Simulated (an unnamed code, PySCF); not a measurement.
Mg(Me)(SMe) (C2H6MgS), SMILES [CH3][Mg][S]C.

Coordinates come from a B3LYP-D3(BJ)/def2-SVP optimisation. The structure was generated by enumeration; whether it is a known compound was not checked. Other conformers were not sampled.

Vertical ionisation energy (IE) and electron affinity (EA) in eV. Rows of orbital energies are one-electron estimates. Where ΔSCF, EOM or ADC give a negative EA the extra electron is unbound and the value depends on the basis.

| level | IE | EA |
|---|---|---|
| −ε(HOMO), −ε(LUMO), PBE0/def2-TZVP (PySCF) | 6.32 | 0.90 |
| −ε(HOMO), −ε(LUMO), PBE/def2-TZVP (PySCF) | 5.16 | 1.56 |
| ΔSCF, CAM-B3LYP/def2-SVPD (unnamed code), final states of multiplicity 2 and 2 | 8.56 | -0.33 |
| ΔSCF, PBE/def2-SVPD (unnamed code), final states of multiplicity 2 and 2 | 8.26 | -0.16 |

### Question
What vertical singlet–triplet gap does ΔSCF give with CAM-B3LYP/def2-SVPD (unnamed code) and with PBE/def2-SVPD (unnamed code)? (The exact figures need the calculation; the answer reports its results.)

### Answer
4.40 and 3.83 eV (triplet above singlet where positive).
